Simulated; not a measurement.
The numbers below are computed, except where a source is named.
Md L, configuration [Kr] 4d10 4f6 (the NIST ground configuration). Code: a radial shooting solver on a logarithmic mesh with Libxc functionals. Model: Dirac Kohn-Sham, LB94 model potential, spin-unpolarised, spherical densities, finite nucleus; open shells fill j = l - 1/2 first; Fermi nuclear charge, rms radius 5.89 fm (estimated from 0.836 A^(1/3) + 0.57 fm).

Unscreened Slater integrals over Kohn-Sham orbitals (hartree). Large and small components are both included. Empty in this configuration: 4f7/2.

F0(4f5/2,4f5/2): 3.4037
F2(4f5/2,4f5/2): 1.8147
F4(4f5/2,4f5/2): 1.1874
F0(4f5/2,4d5/2): 3.1907
F2(4f5/2,4d5/2): 1.5698
F4(4f5/2,4d5/2): 1.0125
G1(4f5/2,4d5/2): 1.5488
G3(4f5/2,4d5/2): 1.0790
G5(4f5/2,4d5/2): 0.79576
F0(4f5/2,4d3/2): 3.2479
F2(4f5/2,4d3/2): 1.6100
G1(4f5/2,4d3/2): 1.6506
G3(4f5/2,4d3/2): 1.1385
F0(4f5/2,4p3/2): 3.1740
F2(4f5/2,4p3/2): 1.5711
G2(4f5/2,4p3/2): 1.1878
G4(4f5/2,4p3/2): 0.88117
F0(4f5/2,4f7/2): 3.3779
F2(4f5/2,4f7/2): 1.8047
F4(4f5/2,4f7/2): 1.1818
G2(4f5/2,4f7/2): 1.7790
G4(4f5/2,4f7/2): 1.1657
G6(4f5/2,4f7/2): 0.85448
F0(4d5/2,4d5/2): 3.0697
F2(4d5/2,4d5/2): 1.5596
F4(4d5/2,4d5/2): 1.0601
F0(4d5/2,4d3/2): 3.1177
F2(4d5/2,4d3/2): 1.5771
G2(4d5/2,4d3/2): 1.5602
G4(4d5/2,4d3/2): 1.0611
F0(4d5/2,4p3/2): 3.0538
F2(4d5/2,4p3/2): 1.5562
G1(4d5/2,4p3/2): 1.9206
G3(4d5/2,4p3/2): 1.2324
F0(4d5/2,4f7/2): 3.1702
F2(4d5/2,4f7/2): 1.5715
F4(4d5/2,4f7/2): 1.0174
G1(4d5/2,4f7/2): 1.5731
G3(4d5/2,4f7/2): 1.0954
G5(4d5/2,4f7/2): 0.80775
F0(4d3/2,4d3/2): 3.1691
F2(4d3/2,4d3/2): 1.6005
F0(4d3/2,4p3/2): 3.1002
F2(4d3/2,4p3/2): 1.5692
G1(4d3/2,4p3/2): 1.8969
G3(4d3/2,4p3/2): 1.2229
F0(4d3/2,4f7/2): 3.2260
F2(4d3/2,4f7/2): 1.6101
G3(4d3/2,4f7/2): 1.1374
G5(4d3/2,4f7/2): 0.83504
F0(4p3/2,4p3/2): 3.0475
F2(4p3/2,4p3/2): 1.5773
F0(4p3/2,4f7/2): 3.1543
F2(4p3/2,4f7/2): 1.5738
G2(4p3/2,4f7/2): 1.2055
G4(4p3/2,4f7/2): 0.89323
F0(4f7/2,4f7/2): 3.3530
F2(4f7/2,4f7/2): 1.7958
F4(4f7/2,4f7/2): 1.1770
F6(4f7/2,4f7/2): 0.86283

The run behind this needed 0.12 s on one thread (processor not recorded).
